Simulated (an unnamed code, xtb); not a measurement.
Stretching the H–H spacing in H4 chain (multiplicity 1 held). Energies count from the point at 0.900 Å.
Geometry at that point (charge 0, multiplicity 1):
```xyz
4

H      0.00000     0.00000     0.00000
H      0.00000     0.00000     0.90000
H      0.00000     0.00000     1.80000
H      0.00000     0.00000     2.70000
```

```csv
level,energy at R = 3.600 Å (kcal/mol),minus FCI/cc-pVDZ,cost
GFN2-xTB,214.54,48.17,-
U-HF/cc-pVDZ,113.79,-52.59,-
U-MP2/cc-pVDZ,153.75,-12.62,-
R-SCS-MP2/cc-pVDZ,203.08,36.71,-
U-SCS-MP2/cc-pVDZ,159.58,-6.79,-
R-CCSD/cc-pVDZ,157.01,-9.36,-
U-CCSD/cc-pVDZ,165.81,-0.57,-
R-CCSDT/cc-pVDZ,165.31,-1.06,-
"CASSCF(4,4)/cc-pVDZ",143.14,-23.23,-
"SC-NEVPT2 on CASSCF(4,4)/cc-pVDZ",159.42,-6.95,-
"FIC-NEVPT4(SD) on CASSCF(4,4)/cc-pVDZ",165.43,-0.94,-
"FIC-MRCISD on CASSCF(4,4)/cc-pVDZ",165.96,-0.41,-
"FIC-MRCISD+Q on CASSCF(4,4)/cc-pVDZ",166.30,-0.07,-
FCI/cc-pVDZ,166.37,0.00,-
```

 At this spacing restricted coupled cluster ends below full CI (R-CCSD by 9.36 kcal/mol, R-CCSDT by 1.06), which is a failure of the method on a closed-shell reference as the bonds break and not the true energy of the stretch. Full CI is exact for the correlated electrons in its own basis alone.

The rows run from 113.79 (U-HF/cc-pVDZ) to 214.54 kcal/mol (GFN2-xTB).

Restricted levels (R-, RO-) in cc, def2 and unpolarised 6-31G sets keep to the state of the molecule at rest. U- levels take the lowest unrestricted solution at each point, which mixes spins at long bonds. Active spaces are followed from rest. Full CI gives the lowest state of the spin. Curves can end on different states.

Doubts at one or more of the structures used: a spin-contaminated determinant (U-HF/cc-pVDZ, U-MP2/cc-pVDZ, U-SCS-MP2/cc-pVDZ, U-CCSD/cc-pVDZ); a restricted determinant that unrestricted orbitals would lower (R-SCS-MP2/cc-pVDZ, R-CCSD/cc-pVDZ, R-CCSDT/cc-pVDZ); other coupled-cluster roots lie near (R-CCSD/cc-pVDZ, R-CCSDT/cc-pVDZ); T1 above 0.05 (R-CCSD/cc-pVDZ, R-CCSDT/cc-pVDZ).

The values were computed with the unnamed code; xtb for the GFN methods.  The GFN methods have no spin term and hold the electronic entropy of 300 K.

Costs are rough ratios of core time to R-CCSD(T)/cc-pVDZ (about 0.4 s over the structures, on one shared machine); a dash marks a level with no comparable run of its own.
